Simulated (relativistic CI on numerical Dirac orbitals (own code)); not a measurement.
**Calculated levels, Np¹⁸⁺**

These numbers are calculated, not measured: Dirac-Coulomb-Breit CI, separate exchange-only KLI orbitals for each configuration, model QED (radiative potential, 1s self-energy scaled to tabulated hydrogen-like ionisation energies), unscaled Slater integrals (own radial code, finite nucleus).

Configuration list (outside the closed core [Kr] 4d10): 4f14 5s2 5p6 5d7, 4f14 5s2 5p6 5d6 5f, 4f14 5s2 5p5 5d8, 4f14 5s2 5p6 5d6 6s, 4f14 5s2 5p4 5d9, 4f14 5s2 5p6 5d6 5g, 4f14 5s 5p6 5d8, 4f14 5s2 5p6 5d6 6p, 4f14 5s2 5p6 5d5 6s2, 4f14 5s2 5p6 5d5 5f 6s, 4f14 5s2 5p6 5d6 6d, 4f14 5p6 5d9, 4f14 5s2 5p6 5d5 6p2, 4f14 5s2 5p6 5d6 7s, 4f14 5s 5p5 5d9, 4f13 5s2 5p6 5d8. Levels of other configurations are missing.

The lowest level is 4f14 5s2 5p6 5d7 4F_9/2, with 64 % of that term; Hund's rules for 4f14 5s2 5p6 5d7 give 4F with J = 9/2, in agreement.

| No. | Configuration | Term | J | E (cm⁻¹) | % | Landé g | jj configuration (%) |
| --- | --- | --- | --- | --- | --- | --- | --- |
| 1 | 4f14 5s2 5p6 5d7 | 4F | 9/2 | 0 | 64 | 1.242 | 5d5/2^3 (97) |
| 2 | 4f14 5s2 5p6 5d7 | 2P | 3/2 | 19212 | 49 | 1.221 | 5d5/2^3 (98) |
| 3 | 4f14 5s2 5p6 5d7 | 2D | 5/2 | 30482 | 48 | 1.237 | 5d5/2^3 (94) |
| 4 | 4f14 5s2 5p6 5d7 | 4F | 7/2 | 74552 | 88 | 1.197 | 5d3/2^3 5d5/2^4 (98) |
| 5 | 4f14 5s2 5p6 5d7 | 4P | 3/2 | 89816 | 35 | 1.003 | 5d3/2^3 5d5/2^4 (98) |
| 6 | 4f14 5s2 5p6 5d7 | 2H | 9/2 | 90041 | 35 | 1.110 | 5d3/2^3 5d5/2^4 (96) |
| 7 | 4f14 5s2 5p6 5d7 | 4P | 5/2 | 93082 | 59 | 1.383 | 5d3/2^3 5d5/2^4 (96) |
| 8 | 4f14 5s2 5p6 5d7 | 4P | 1/2 | 96434 | 53 | 1.729 | 5d3/2^3 5d5/2^4 (99) |
| 9 | 4f14 5s2 5p6 5d7 | 2H | 11/2 | 106254 | 100 | 1.089 | 5d3/2^3 5d5/2^4 (100) |
| 10 | 4f14 5s2 5p6 5d7 | 2G | 7/2 | 113423 | 50 | 1.017 | 5d3/2^3 5d5/2^4 (96) |
| 11 | 4f14 5s2 5p6 5d7 | 2F | 5/2 | 121549 | 66 | 0.981 | 5d3/2^3 5d5/2^4 (95) |
| 12 | 4f14 5s2 5p6 5d7 | 2D | 3/2 | 149628 | 84 | 0.786 | 5d3/2^3 5d5/2^4 (91) |
| 13 | 4f14 5s2 5p6 5d7 | 4F | 5/2 | 164137 | 57 | 1.114 | 5d3/2^2 5d5/2^5 (97) |
| 14 | 4f14 5s2 5p6 5d7 | 4P | 3/2 | 169572 | 36 | 1.186 | 5d3/2^2 5d5/2^5 (93) |
| 15 | 4f14 5s2 5p6 5d7 | 2P | 1/2 | 178824 | 53 | 1.604 | 5d3/2^2 5d5/2^5 (99) |
| 16 | 4f14 5s2 5p6 5d7 | 2H | 9/2 | 182667 | 61 | 0.996 | 5d3/2^2 5d5/2^5 (99) |
| 17 | 4f14 5s2 5p6 5d7 | 2F | 7/2 | 187437 | 52 | 1.051 | 5d3/2^2 5d5/2^5 (94) |
| 18 | 4f14 5s2 5p6 5d7 | 2D | 5/2 | 227847 | 73 | 1.163 | 5d3/2^2 5d5/2^5 (97) |
| 19 | 4f14 5s2 5p6 5d7 | 2D | 3/2 | 264439 | 56 | 0.862 | 5d3/2 5d5/2^6 (96) |
| 20 | 4f14 5s2 5p6 5d6 6s | 6D | 9/2 | 792615 | 45 | 1.389 | 5d5/2^2 6s (91) |
| 21 | 4f14 5s2 5p6 5d6 6s | 4D | 7/2 | 808244 | 26 | 1.186 | 5d5/2^2 6s (95) |
| 22 | 4f14 5s2 5p6 5d6 6s | 4P | 5/2 | 809782 | 42 | 1.472 | 5d5/2^2 6s (92) |
| 23 | 4f14 5s2 5p6 5d6 6s | 2P | 3/2 | 819005 | 27 | 1.202 | 5d5/2^2 6s (93) |
| 24 | 4f14 5s2 5p6 5d6 6s | 4P | 1/2 | 840963 | 37 | 2.376 | 5d5/2^2 6s (78) |
| 25 | 4f14 5s2 5p6 5d6 6s | 6D | 7/2 | 859524 | 67 | 1.457 | 5d3/2^3 5d5/2^3 6s (90) |
| 26 | 4f14 5s2 5p6 5d6 6s | 6D | 9/2 | 868351 | 36 | 1.253 | 5d3/2^3 5d5/2^3 6s (89) |
| 27 | 4f14 5s2 5p6 5d6 6s | 6D | 3/2 | 873861 | 43 | 1.539 | 5d3/2^3 5d5/2^3 6s (90) |
| 28 | 4f14 5s2 5p6 5d6 6s | 4D | 5/2 | 876251 | 44 | 1.271 | 5d3/2^3 5d5/2^3 6s (94) |
| 29 | 4f14 5s2 5p6 5d6 6s | 4D | 7/2 | 880218 | 46 | 1.099 | 5d3/2^3 5d5/2^3 6s (98) |
| 30 | 4f14 5s2 5p6 5d6 6s | 4D | 1/2 | 880750 | 49 | 1.035 | 5d3/2^3 5d5/2^3 6s (91) |
| 31 | 4f14 5s2 5p5 5d8 | 4G° | 11/2 | 880825 | 88 | 1.259 | 5p3/2^3 5d5/2^4 (90) |
| 32 | 4f14 5s2 5p6 5d6 6s | 4G | 11/2 | 883653 | 53 | 1.200 | 5d3/2^3 5d5/2^3 6s (100) |
| 33 | 4f14 5s2 5p6 5d6 6s | 4H | 13/2 | 886053 | 72 | 1.187 | 5d3/2^3 5d5/2^3 6s (98) |
| 34 | 4f14 5s2 5p5 5d8 | 4F° | 9/2 | 886747 | 46 | 1.248 | 5p3/2^3 5d5/2^4 (72) |
| 35 | 4f14 5s2 5p5 5d8 | 2D° | 5/2 | 887492 | 51 | 1.185 | 5p3/2^3 5d5/2^4 (85) |
| 36 | 4f14 5s2 5p5 5d8 | 2P° | 1/2 | 895043 | 34 | 1.193 | 5p3/2^3 5d5/2^4 (69) |
| 37 | 4f14 5s2 5p6 5d6 6s | 2G | 9/2 | 895508 | 43 | 1.053 | 5d3/2^3 5d5/2^3 6s (97) |
| 38 | 4f14 5s2 5p6 5d6 6s | 2H | 11/2 | 897259 | 52 | 1.057 | 5d3/2^3 5d5/2^3 6s (99) |
| 39 | 4f14 5s2 5p5 5d8 | 2F° | 7/2 | 899169 | 50 | 1.230 | 5p3/2^3 5d5/2^4 (87) |
| 40 | 4f14 5s2 5p6 5d6 6s | 4F | 5/2 | 899621 | 34 | 1.138 | 5d3/2^3 5d5/2^3 6s (90) |
| 41 | 4f14 5s2 5p6 5d6 6s | 4F | 3/2 | 901308 | 52 | 0.738 | 5d3/2^3 5d5/2^3 6s (96) |
| 42 | 4f14 5s2 5p6 5d6 6s | 4D | 7/2 | 901832 | 30 | 1.188 | 5d3/2^3 5d5/2^3 6s (96) |
| 43 | 4f14 5s2 5p5 5d8 | 4D° | 7/2 | 903441 | 28 | 1.292 | 5p3/2^3 5d5/2^4 (45) |
| 44 | 4f14 5s2 5p6 5d6 6s | 4G | 5/2 | 905230 | 25 | 1.010 | 5d3/2^3 5d5/2^3 6s (95) |
| 45 | 4f14 5s2 5p5 5d8 | 2P° | 3/2 | 914952 | 21 | 1.326 | 5p3/2^3 5d5/2^4 (48) |

Energies count from the lowest computed level; ° marks odd parity. Filled j subshells are mostly left out of the jj labels.

The mean weight of the leading LS term, summed over parents, in these 45 levels is 50 %, and that of the leading jj configuration (from the same eigenvectors) 91 %, so the LS labels are nominal.

At this charge energies of transitions that change n are usually good to better than 1 %, and those within a shell (Δn = 0) to a few per cent. Terms inside the open d or f shell come out too wide with unscaled integrals, by 10 to 20 % near the neutral atom and by less at high charge.

LS names give the leading component of a level, which can be under half, so a name can repeat, a term be missing and a line seem to break the LS rules.

Cost: the run behind this took 1.7 s on one thread (processor not recorded).
